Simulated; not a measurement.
Harmonic frequencies (cm⁻¹) at PBE0-D4/def2-TZVP from the program: 31, 70, 114, 127, 214, 248, 288, 386, 520, 531, 581, 620, 689, 732, 789, 836, 877, 927, 949, 951, 968, 1031, 1095, 1149, 1181, 1324, 1422, 1439, 1466, 2218, 2222, 2227, 2431, 2448, 3022, 3045, 3088, 3105, 3128.

Each molecule was computed in one conformer, which needn't be the lowest.

Question: Which molecule is it?
A. `[SiH3]O/C=[N]\[GaH][Cl]`
B. `BC(O)CF`
C. `CB(P)C[SiH3]`
D. `OC(O)C[SiH3]`

Answer: C.

Wall-clock times of runs on species here: PBE0-D4/def2-TZVP vibrational analysis (4 runs), 79 s to 4.5 min each. They ran on 2 to 4 threads of various AMD EPYC, Arm Neoverse and Intel Xeon processors (where recorded), plus one NVIDIA H100 GPU for one of the runs. Some shared hosts and GPUs; development build.
